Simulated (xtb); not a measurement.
xtb input (GFN-FF):

```bash
xtb mol.xyz --gfnff --opt tight --chrg 0 --uhf 0
```
mol.xyz:
```
2

Na    -0.00000000    -0.00000000    -0.86720303
F      0.00000000     0.00000000     1.05991481
```

Output:

```
-----------------------------------------------------------
     |                   =====================                   |
     |                           x T B                           |
     |                   =====================                   |
     |                         S. Grimme                         |
     |          Mulliken Center for Theoretical Chemistry        |
     |                    University of Bonn                     |
      -----------------------------------------------------------

   xtb is free software: you can redistribute it and/or modify it under
   the terms of the GNU Lesser General Public License as published by
   the Free Software Foundation, either version 3 of the License, or
   (at your option) any later version.

   xtb is distributed in the hope that it will be useful,
   but WITHOUT ANY WARRANTY; without even the implied warranty of
   MERCHANTABILITY or FITNESS FOR A PARTICULAR PURPOSE.  See the
   GNU Lesser General Public License for more details.

   Cite this work as:
   * C. Bannwarth, E. Caldeweyher, S. Ehlert, A. Hansen, P. Pracht,
     J. Seibert, S. Spicher, S. Grimme, WIREs Comput. Mol. Sci., 2020, 11,
     e01493. DOI: 10.1002/wcms.1493

   for GFN2-xTB:
   * C. Bannwarth, S. Ehlert and S. Grimme., J. Chem. Theory Comput., 2019,
     15, 1652-1671. DOI: 10.1021/acs.jctc.8b01176
   for GFN1-xTB:
   * S. Grimme, C. Bannwarth, P. Shushkov, J. Chem. Theory Comput., 2017,
     13, 1989-2009. DOI: 10.1021/acs.jctc.7b00118
   for GFN0-xTB:
   * P. Pracht, E. Caldeweyher, S. Ehlert, S. Grimme, ChemRxiv, 2019, preprint.
     DOI: 10.26434/chemrxiv.8326202.v1
   for GFN-FF:
   * S. Spicher and S. Grimme, Angew. Chem. Int. Ed., 2020, 59, 15665-15673.
     DOI: 10.1002/anie.202004239

   for ALPB and GBSA implicit solvation:
   * S. Ehlert, M. Stahn, S. Spicher, S. Grimme, J. Chem. Theory Comput.,
     2021, 17, 4250-4261. DOI: 10.1021/acs.jctc.1c00471

   for ddCOSMO and CPCM-X implicit solvation:
   * M. Stahn, S. Ehlert, S. Grimme, J. Phys. Chem. A,
     2023, XX, XXXX-XXXX. DOI: 10.1021/acs.jpca.3c04382

   for DFT-D4:
   * E. Caldeweyher, C. Bannwarth and S. Grimme, J. Chem. Phys., 2017,
     147, 034112. DOI: 10.1063/1.4993215
   * E. Caldeweyher, S. Ehlert, A. Hansen, H. Neugebauer, S. Spicher,
     C. Bannwarth and S. Grimme, J. Chem. Phys., 2019, 150, 154122.
     DOI: 10.1063/1.5090222
   * E. Caldeweyher, J.-M. Mewes, S. Ehlert and S. Grimme, Phys. Chem. Chem. Phys.
     2020, 22, 8499-8512. DOI: 10.1039/D0CP00502A

   for sTDA-xTB:
   * S. Grimme and C. Bannwarth, J. Chem. Phys., 2016, 145, 054103.
     DOI: 10.1063/1.4959605

   in the mass-spec context:
   * V. Asgeirsson, C. Bauer and S. Grimme, Chem. Sci., 2017, 8, 4879.
[...]

........................................................................
.............................. CYCLE    5 ..............................
........................................................................
     iter. time                 ...        0 min,  0.000 sec
 * total energy  :    -0.1809133 Eh     change       -0.3229811E-06 Eh
   gradient norm :     0.0000005 Eh/α   predicted    -0.2149763E-06 ( -33.44%)
   displ. norm   :     0.0000025 α      lambda        0.4006969E-08
   maximum displ.:     0.0000025 α      in ANC's #1, #1, #1, ...

   *** GEOMETRY OPTIMIZATION CONVERGED AFTER 5 ITERATIONS ***

------------------------------------------------------------------------
 total energy gain   :        -0.0024051 Eh       -1.5092 kcal/mol
 total RMSD          :         0.1087738 a0        0.0576 Å
 total power (kW/mol):        -1.2629205 (step)-6932.6406 (real)
------------------------------------------------------------------------

 ANCopt (total)                0 d,  0 h,  0 min,  0.001 sec
 optimizer setup                ...        0 min,  0.000 sec ( 11.088%)
 model hessian                  ...        0 min,  0.000 sec (  3.395%)
 ANC generation                 ...        0 min,  0.000 sec ( 15.086%)
 coordinate transformation      ...        0 min,  0.000 sec (  2.625%)
 single point calculation       ...        0 min,  0.000 sec ( 11.151%)
 optimization log               ...        0 min,  0.000 sec ( 12.402%)
 hessian update                 ...        0 min,  0.000 sec (  2.236%)
 rational function              ...        0 min,  0.000 sec ( 16.285%)

================
 final structure:
================
2
 xtb: 6.7.1 (edcfbbe)
Na           0.00000000000000        0.00000000000000       -0.92476366514231
F            0.00000000000000        0.00000000000000        1.11747544514231
Note: The following floating-point exceptions are signalling: IEEE_DIVIDE_BY_ZERO IEEE_UNDERFLOW_FLAG IEEE_DENORMAL
normal termination of xtb

 Bond Distances (Angstroems)
 ---------------------------
Na1-F2=2.0422        F2-Na1=2.0422
 Na F  Rav=2.0422 sigma=0.0000  Rmin=2.0422  Rmax=2.0422     1

 selected bond angles (degree)
 --------------------

 selected dihedral angles (degree)
 ---------------------------------

           -------------------------------------------------
          |                Final Singlepoint                |
           -------------------------------------------------
         :::::::::::::::::::::::::::::::::::::::::::::::::::::
         ::                     SUMMARY                     ::
         :::::::::::::::::::::::::::::::::::::::::::::::::::::
         :: total energy              -0.180913349921 Eh    ::
         :: gradient norm              0.000000496278 Eh/a0 ::
         ::.................................................::
         :: bond energy               -0.053514800763 Eh    ::
         :: angle energy               0.000000000000 Eh    ::
         :: torsion energy             0.000000000000 Eh    ::
         :: repulsion energy           0.002927296891 Eh    ::
         :: electrostat energy        -0.130191694196 Eh    ::
         :: dispersion energy         -0.000134151852 Eh    ::
         :: HB energy                  0.000000000000 Eh    ::
         :: XB energy                  0.000000000000 Eh    ::
         :: bonded atm energy          0.000000000000 Eh    ::
         :: external energy            0.000000000000 Eh    ::
         :: add. restraining           0.000000000000 Eh    ::
         :: total charge              -0.000000000000 e     ::
         :::::::::::::::::::::::::::::::::::::::::::::::::::::

           -------------------------------------------------
          |                Property Printout                |
           -------------------------------------------------

molecular dipole:
                 x           y           z       tot (Debye)
 q only:        0.000       0.000      -1.621       4.121
           -------------------------------------------------
          |                Geometry Summary                 |
           -------------------------------------------------

      molecular mass/u    :       41.9881724
   center of mass at/Å    :        0.0000000       0.0000000      -0.0007110
  moments of inertia/u·Å² :        0.0000000E+00   0.4338484E+02   0.4338484E+02
rotational constants/cm⁻¹ :             Infinity   0.3885604E+00   0.3885604E+00

 * 1 selected distances

     #   Z          #   Z                                           value/Å
     0   0          0   0                                         0.0000000 (max)

 * 0 distinct bonds (by element types)

   Z      Z             #   av. dist./Å        max./Å        min./Å

optimized geometry written to: xtbopt.xyz

           -------------------------------------------------
          | TOTAL ENERGY               -0.180913349921 Eh   |
          | GRADIENT NORM               0.000000496278 Eh/α |
           -------------------------------------------------
########################################################################
[WARNING] Runtime exception occurred
-1- gfnff_setup: Could not read topology file.
########################################################################

------------------------------------------------------------------------
------------------------------------------------------------------------
 total:
 SCF:
 ANC optimizer:
```
